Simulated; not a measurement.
Ac I, 89 electrons, occupied as [Rn] 6d1 7p2 (not the ground configuration).

Method: scalar-relativistic Kohn-Sham, PBE, spin-polarised, spherical densities, finite nucleus; open shells are filled with parallel spins first (spin-orbit coupling, left out, can overturn this in heavy ions); Fermi nuclear charge, rms radius 5.6697 fm; computed with a radial shooting solver on a logarithmic mesh with Libxc functionals.

Energy parts (hartree):
| part | energy |
|---|---|
| total | -25691.2860 |
| kinetic | 29790.2511 |
| electron-nucleus | -64664.1524 |
| Hartree | 9627.1960 |
| exchange-correlation | -444.5807 |

Orbitals (lengths in bohr, moments of r in powers of bohr):
orbital	occ.	eigenvalue (hartree)	<1/r>	<r^4>	<r>
1s up	1	-3931.882	115.7	2.334e-07	0.01433
1s down	1	-3931.882	115.7	2.334e-07	0.01433
2s up	1	-726.0193	27.25	0.00003248	0.06021
2s down	1	-726.0187	27.25	0.00003248	0.06021
2p up	3	-610.0772	23.16	0.00002864	0.05562
2p down	3	-610.0767	23.16	0.00002864	0.05562
3s up	1	-181.1238	10.07	0.001149	0.1553
3s down	1	-181.1235	10.07	0.001149	0.1553
3p up	3	-148.6338	8.909	0.001339	0.1588
3p down	3	-148.6335	8.909	0.001339	0.1588
3d up	5	-118.9053	8.297	0.001031	0.1442
3d down	5	-118.9048	8.297	0.001031	0.1442
4s up	1	-45.06820	4.380	0.02373	0.3378
4s down	1	-45.06764	4.380	0.02373	0.3378
4p up	3	-34.43526	3.884	0.03252	0.3625
4p down	3	-34.43471	3.884	0.03252	0.3625
4d up	5	-23.21394	3.507	0.04156	0.3773
4d down	5	-23.21330	3.507	0.04156	0.3773
4f up	7	-11.14186	3.154	0.05184	0.3787
4f down	7	-11.14116	3.154	0.05184	0.3787
5s up	1	-9.73297	1.942	0.4574	0.7143
5s down	1	-9.73107	1.942	0.4575	0.7144
5p up	3	-6.52448	1.679	0.7580	0.8046
5p down	3	-6.52271	1.679	0.7578	0.8046
5d up	5	-3.03253	1.372	1.688	0.9607
5d down	5	-3.03059	1.372	1.683	0.9603
6s up	1	-1.57967	0.8171	11.77	1.601
6s down	1	-1.57006	0.8201	11.59	1.596
6p up	3	-0.83033	0.6532	28.27	1.967
6p down	3	-0.81389	0.6575	27.52	1.956
6d up	1	-0.15633	0.3868	299.6	3.322
6d down	0	-0.12467	0.4048	217.2	3.141
7p up	2	-0.09369	0.2185	1878	5.617

The highest occupied level is 7p up at -2.550 eV. The configuration is held as typed, so some empty levels lie below it. The density falls to 0.001 e/bohr^3 at r = 5.99 bohr. Summed over all electrons, <r^2> = 137.0 bohr^2, which gives a Langevin (diamagnetic) susceptibility term of -108 x 10^-6 cm^3/mol.

The calculation behind this took 0.44 s on one thread (processor not recorded).
